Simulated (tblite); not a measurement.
Species: C₆H₁₂Cl₂Ge.
Numbering: `[Cl:1][CH:2]([Cl:3])[GeH:4]1[CH2:5][CH2:6][CH2:7][CH2:8][CH2:9]1` (hydrogens: H10 on C2; H11 on Ge4; H12, H13 on C5; H14, H15 on C6; H16, H17 on C7; H18, H19 on C8; H20, H21 on C9)

Geometry (GFN2-xTB, Å), atoms numbered from 1 in this order:
```xyz
21
C6H12Cl2Ge angstrom
Cl     2.722   -0.046    1.975
C      2.916   -0.265    0.235
Cl     3.851    1.071   -0.447
Ge     1.090   -0.211   -0.614
C      0.205    1.494   -0.145
C     -1.306    1.354   -0.324
C     -1.898    0.195    0.479
C     -1.572   -1.181   -0.102
C     -0.120   -1.599    0.126
H      3.502   -1.168    0.091
H      1.340   -0.362   -2.104
H      0.577    2.324   -0.747
H      0.427    1.723    0.899
H     -1.787    2.285   -0.014
H     -1.536    1.204   -1.382
H     -2.985    0.311    0.500
H     -1.538    0.248    1.509
H     -1.787   -1.171   -1.174
H     -2.230   -1.924    0.356
H      0.066   -1.687    1.198
H      0.055   -2.579   -0.317
```

Computed values, GFN2-xTB/tblite, gas phase, harmonic and unscaled. Against measured fundamentals such values can be off by several per cent, at times by over 20. Modes of hydrogen on germanium can be 10 to 20 % off. One conformer, not necessarily the lowest.

Harmonic wavenumbers (cm⁻¹): 30.6, 43.9, 70.4, 119.3, 154.4, 180.3, 190.1, 247.8, 290.4, 341.3, 363.0, 470.1, 503.3, 563.5, 571.5, 589.9, 616.3, 685.1, 719.8, 754.9, 778.7, 847.0, 900.1, 930.1, 970.5, 1001.2, 1052.9, 1077.5, 1083.5, 1125.9, 1160.9, 1161.2, 1184.5, 1210.1, 1242.3, 1274.5, 1281.2, 1344.1, 1355.8, 1356.2, 1444.8, 1446.5, 1482.8, 1487.8, 1499.9, 1888.7, 2945.0, 2948.0, 2959.0, 2959.2, 2960.4, 2961.9, 2964.0, 2972.0, 2976.7, 2978.3, 2979.4.

A = 1485, B = 557.1, C = 519.6 MHz; mass 227.953 u (most abundant isotopes); point group C1, symmetry number 1.

Zero-point energy?

Half the sum of the wavenumbers: 35849 cm⁻¹ = 428.85 kJ/mol.

Give the ideal-gas entropy at 400 K and 1 bar in the rigid-rotor, harmonic-oscillator model (classical rotation).

Translation 182.67, rotation 133.34, vibration 203.33: S = 519.3 J/(mol K).

And Cp and H(400 K) − H(0)?

Cp = 229.79 J/(mol K), of which vibrations give 196.53 (their classical limit is 57 R = 473.9); H(400 K) − H(0) = 53.86 kJ/mol without the zero-point energy, 40.55 from vibrations.

Which modes carry the vibrational entropy at 400 K?

30.6 cm⁻¹: 26.67; 43.9 cm⁻¹: 23.67; 70.4 cm⁻¹: 19.76; 119.3 cm⁻¹: 15.41; 154.4 cm⁻¹: 13.31; 180.3 cm⁻¹: 12.06 J/(mol K); the other 51 give 92.46 together.

What must be added to the electronic energy to get the Gibbs energy at 400 K and 1 bar?

ZPE + [H(400 K) − H(0)] − T·S = 428.85 + 53.86 − 207.74 = 274.97 kJ/mol.

Blend soft modes into free rotors: weight 1/[1 + (100 cm⁻¹/ν̃)⁴] for the oscillator and the rest for a rotor with moment μB/(μ + B), μ = h/(8π²ν), B = 10⁻⁴⁴ kg m². What vibrational entropy results?

182.44 J/(mol K) in place of 203.33, which changes −T·S at 400 K by +8.36 kJ/mol.

Hindered rotation and anharmonicity are outside this model. Other conformers, if any are populated, would add a mixing term that is left out. The structure is chiral; the term R ln 2 for an equal mix with its mirror image is left out.

Timing: the GFN2-xTB harmonic vibrations run behind this (21 atoms in its input) took 1 s of wall time on one thread of Arm Neoverse V2. The host was shared with other jobs, which can slow a run.
